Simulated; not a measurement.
All-electron atom: Ca I in [Ne] 3s1.75 3p6 4s2 5s0.25 (fractional occupations, a model configuration).

Calculated with a radial shooting solver on a logarithmic mesh with Libxc functionals: Dirac Kohn-Sham, PBE, spin-unpolarised, spherical densities, point nucleus.

Energy parts (hartree):
part                       energy
total                  -679.88807
kinetic                 685.23501
electron-nucleus      -1613.54320
Hartree                 284.28131
exchange-correlation    -35.86119

Orbitals (lengths in bohr, moments of r in powers of bohr):
orbital  occ.  eigenvalue (hartree)     <r^2>
1s1/2       2             -145.2549  0.007943
2s1/2       2             -15.35698    0.1571
2p1/2       2             -12.52139    0.1316
2p3/2       4             -12.38586    0.1335
3s1/2    1.75              -1.83504     1.522
3p1/2       2              -1.13871     1.847
3p3/2       4              -1.12428     1.869
4s1/2       2              -0.17544     16.45
5s1/2    0.25              -0.02346     171.9

The highest occupied level is 5s1/2 at -0.638 eV. Summed over all electrons, <r^2> = 90.86 bohr^2, which gives a Langevin (diamagnetic) susceptibility term of -72 x 10^-6 cm^3/mol. The density falls to 0.001 e/bohr^3 at r = 4.97 bohr.

Run on one thread of a shared host, so times are rough (Arm Neoverse N1): 0.14 s of CPU time, 0.14 s wall, 17 iterations on 2725 mesh points.
